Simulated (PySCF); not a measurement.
Isomers of C4H10O4S, mass 154.030 u with the commonest isotopes. The calculation used PBE0/pcSseg-1 in PySCF (dipole) on a GFN2-xTB geometry, gas phase. One conformer each, none proved a minimum here; rigid rotors.

Question: Order these by rotational constant A, largest first.
A. `[CH3:1][CH:2]([CH3:3])[O:4][CH2:5][S:6](=[O:7])(=[O:8])[OH:9]` with C1–C2–O4–C5 176°, C2–O4–C5–S6 -60°, O4–C5–S6–O7 82°, C5–S6–O9–H -99°
B. `[CH3:1][O:2][CH2:3][O:4][CH2:5][S:6]([CH3:7])(=[O:8])=[O:9]` with C1–O2–C3–O4 -68°, O2–C3–O4–C5 -54°, C3–O4–C5–S6 135°, O4–C5–S6–C7 54°
C. `[CH3:1][O:2][CH2:3][S:4](=[O:5])(=[O:6])[CH2:7][O:8][CH3:9]` with C1–O2–C3–S4 -79°, O2–C3–S4–O5 -178°, C3–S4–C7–O8 -62°, S4–C7–O8–C9 -80°

Answer: A (2687 MHz), B (2565 MHz), C (2307 MHz).

Question: Order these by dipole moment, smallest first.
A. `[CH3:1][O:2][CH2:3][S:4](=[O:5])(=[O:6])[CH2:7][O:8][CH3:9]` with C1–O2–C3–S4 -79°, O2–C3–S4–O5 -178°, C3–S4–C7–O8 -62°, S4–C7–O8–C9 -80°
B. `[CH3:1][CH:2]([CH3:3])[O:4][CH2:5][S:6](=[O:7])(=[O:8])[OH:9]` with C1–C2–O4–C5 176°, C2–O4–C5–S6 -60°, O4–C5–S6–O7 82°, C5–S6–O9–H -99°
C. `[CH3:1][O:2][CH2:3][O:4][CH2:5][S:6]([CH3:7])(=[O:8])=[O:9]` with C1–O2–C3–O4 -68°, O2–C3–O4–C5 -54°, C3–O4–C5–S6 135°, O4–C5–S6–C7 54°

Answer: A (2.17 D), B (3.02 D), C (4.20 D).

Question: Order these by out-of-plane moment Σ m c² = (Ia + Ib − Ic)/2, largest first.
A. `[CH3:1][O:2][CH2:3][O:4][CH2:5][S:6]([CH3:7])(=[O:8])=[O:9]` with C1–O2–C3–O4 -68°, O2–C3–O4–C5 -54°, C3–O4–C5–S6 135°, O4–C5–S6–C7 54°
B. `[CH3:1][CH:2]([CH3:3])[O:4][CH2:5][S:6](=[O:7])(=[O:8])[OH:9]` with C1–C2–O4–C5 176°, C2–O4–C5–S6 -60°, O4–C5–S6–O7 82°, C5–S6–O9–H -99°
C. `[CH3:1][O:2][CH2:3][S:4](=[O:5])(=[O:6])[CH2:7][O:8][CH3:9]` with C1–O2–C3–S4 -79°, O2–C3–S4–O5 -178°, C3–S4–C7–O8 -62°, S4–C7–O8–C9 -80°

Answer: B (78.80 u·Å²), A (72.03 u·Å²), C (67.70 u·Å²).

```
           SMILES  point group  Ia (u·Å²)  Ib (u·Å²)  Ic (u·Å²)      κ  μa (D)  μb (D)  μc (D)
  COCOCS(C)(=O)=O           C1     197.00     574.63     627.57  -0.92    1.84    3.34    1.75
CC(C)OCS(=O)(=O)O           C1     188.10     551.98     582.50  -0.95    2.21    1.42    1.50
  COCS(=O)(=O)COC           C2     219.02     510.44     594.07  -0.81    0.01    2.17    0.00
```

Timing: 3 timed runs behind this (PBE0/pcSseg-1 NMR shielding; inputs of 19 atoms) needed 29 to 94 s of wall time each, on one thread of AMD EPYC (where recorded). Some hosts were shared with other jobs, which can slow a run.
